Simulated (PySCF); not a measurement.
The aim was a calculation of CH₂F, doublet, geometry from GFN2-xTB with HF/def2-SVP in PySCF.

The PySCF input:
```python
from pyscf import gto, scf

mol = gto.M(
    atom='''
C    -0.64566325    0.05423353    0.06571365
F     0.67813264   -0.05693569   -0.03196981
H    -0.89261566   -0.35617190    0.01245871
H    -1.03476786    1.04479852   -0.05392294
''',
    basis='def2-svp',
    spin=1,
    verbose=4,
)

mf = scf.UHF(mol)
mf.kernel()
```

It wrote (shortened):

```
PySCF version 2.14.0

[INPUT] verbose = 4
[INPUT] num. atoms = 4
[INPUT] num. electrons = 17
[INPUT] charge = 0
[INPUT] spin (= nelec alpha-beta = 2S) = 1
[INPUT] symmetry False subgroup None
[INPUT] Mole.unit = angstrom
[INPUT] Symbol           X                Y                Z      unit          X                Y                Z       unit  Magmom
[INPUT]  1 C     -0.645663250000   0.054233530000   0.065713650000 AA   -1.220126711197   0.102486518468   0.124180801146 Bohr   0.0
[INPUT]  2 F      0.678132640000  -0.056935690000  -0.031969810000 AA    1.281484965728  -0.107592860813  -0.060414185154 Bohr   0.0
[INPUT]  3 H     -0.892615660000  -0.356171900000   0.012458710000 AA   -1.686799131898  -0.673067344266   0.023543549765 Bohr   0.0
[INPUT]  4 H     -1.034767860000   1.044798520000  -0.053922940000 AA   -1.955427857902   1.974383058151  -0.101899588431 Bohr   0.0

nuclear repulsion = 36.696477499979
number of shells = 18
number of NR pGTOs = 62
number of NR cGTOs = 38
basis = def2-svp
ecp = {}

******** <class 'pyscf.scf.uhf.UHF'> ********
method = UHF
initial guess = minao
damping factor = 0
level_shift factor = 0
DIIS = <class 'pyscf.scf.diis.CDIIS'>
diis_start_cycle = 1
diis_space = 8
diis_damp = 0
SCF conv_tol = 1e-09
SCF conv_tol_grad = None
SCF max_cycles = 50
direct_scf = True
direct_scf_tol = 1e-13
number electrons alpha = 9  beta = 8
Set gradient conv threshold to 3.16228e-05
init E= -138.097813061102

cycle= 1 E= -137.184228245209  delta_E= 0.914  |g|= 0.276  |ddm|= 1.65
cycle= 2 E= -137.216035306572  delta_E= -0.0318  |g|= 0.111  |ddm|= 0.308
cycle= 3 E= -137.220869700819  delta_E= -0.00483  |g|= 0.0413  |ddm|= 0.097
cycle= 4 E= -137.221822128704  delta_E= -0.000952  |g|= 0.0103  |ddm|= 0.0435
cycle= 5 E= -137.221961781022  delta_E= -0.00014  |g|= 0.00531  |ddm|= 0.0167
cycle= 6 E= -137.222013429166  delta_E= -5.16e-05  |g|= 0.00179  |ddm|= 0.0132
cycle= 7 E= -137.222018956177  delta_E= -5.53e-06  |g|= 0.000583  |ddm|= 0.00475
cycle= 8 E= -137.222019475375  delta_E= -5.19e-07  |g|= 0.000183  |ddm|= 0.00142
cycle= 9 E= -137.222019526252  delta_E= -5.09e-08  |g|= 5.06e-05  |ddm|= 0.000427
cycle= 10 E= -137.222019530074  delta_E= -3.82e-09  |g|= 1.71e-05  |ddm|= 0.00012
cycle= 11 E= -137.222019530544  delta_E= -4.69e-10  |g|= 4.6e-06  |ddm|= 5.22e-05
Extra cycle  E= -137.222019530567  delta_E= -2.29e-11  |g|= 2.71e-06  |ddm|= 6.11e-06
converged SCF energy = -137.222019530567  <S^2> = 0.75863961  2S+1 = 2.008621
```

### Question
Diagnose this run.

### Answer
Atom 3 was placed far too close to atom 1. The run ends without an error, but with the wrong result: -137.22202 Eh against -138.29575 Eh for the correct input (673.8 kcal/mol). Signs: nuclear repulsion 36.70 Eh in place of 32.34 Eh. Mend: move it back to a bonding distance.
```diff
-H    -0.89261566   -0.35617190    0.01245871
+H    -1.19444638   -0.85777853   -0.05263065
```
